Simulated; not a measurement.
Al2+, 11 electrons, occupied as [Ne] 3s1. Calculated with a radial shooting solver on a logarithmic mesh with Libxc functionals: non-relativistic Kohn-Sham, LDA (Slater exchange, Perdew-Wang correlation), spin-polarised, spherical densities, point nucleus; open shells are filled with parallel spins first.

Unscreened Slater integrals over Kohn-Sham orbitals (cm^-1). They are taken over the spin-up orbitals. Empty in this configuration: 3p.

integral     value
F0(3s,3s)    90370
F0(3s,2p)   119500
G1(3s,2p)   8973.7
F0(3s,2s)   118890
G0(3s,2s)   7086.2
F0(3s,1s)   130370
G0(3s,1s)   3299.6
F0(3s,3p)    84036
G1(3s,3p)    55829
F0(2p,2p)   335980
F2(2p,2p)   152910
F0(2p,2s)   324000
G1(2p,2s)   193590
F0(2p,1s)   477220
G1(2p,1s)    62485
F0(2p,3p)   106830
F2(2p,3p)    17526
G0(2p,3p)   7622.4
G2(2p,3p)   7291.1
F0(2s,2s)   316520
F0(2s,1s)   448880
G0(2s,1s)    35228
F0(2s,3p)   106010
G1(2s,3p)   5995.7
F0(1s,1s)  1707900
F0(1s,3p)   116810
G1(1s,3p)   4974.3
F0(3p,3p)    78989
F2(3p,3p)    40754

Cost: the run behind this took 1.5 s (wall time) on one thread (processor not recorded).
